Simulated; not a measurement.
Exchange energies: the exact (Fock) value of the Kohn-Sham orbitals and density-functional approximations, in hartree. Species: Cd [Kr] 4d10 5s2; Hg [Hg]; Lr3+ [Rn] 5f14. Method: non-relativistic Kohn-Sham, PBE, spin-polarised, spherical densities, point nucleus; computed with a radial shooting solver on a logarithmic mesh with Libxc functionals. Every spin shell is full or empty, so the densities are truly spherical. Functionals are evaluated on that one density, not self-consistently.

exact: Cd -148.776; Hg -345.057; Lr3+ -519.344
LDA: Cd -141.50; Hg -332.04; Lr3+ -501.89
revPBE: Cd -148.41; Hg -344.26; Lr3+ -518.11
PW86: Cd -148.59; Hg -343.81; Lr3+ -517.01
OPTX: Cd -150.59; Hg -351.68; Lr3+ -530.87
WC: Cd -147.53; Hg -343.01; Lr3+ -516.57
SOGGA: Cd -145.40; Hg -338.93; Lr3+ -511.03
G96: Cd -149.34; Hg -346.74; Lr3+ -521.95
EV93: Cd -148.43; Hg -343.37; Lr3+ -516.51
TPSS: Cd -148.43; Hg -343.67; Lr3+ -516.94
revTPSS: Cd -147.47; Hg -342.03; Lr3+ -514.88
r2SCAN: Cd -148.68; Hg -344.51; Lr3+ -518.21
Tao-Mo: Cd -147.64; Hg -342.26; Lr3+ -515.17
TASK: Cd -145.43; Hg -338.82; Lr3+ -510.95
MVS: Cd -148.91; Hg -345.37; Lr3+ -519.59

Run times: 3 timed runs behind this took 0.19 to 0.29 s of wall time each, on one thread (processor not recorded).
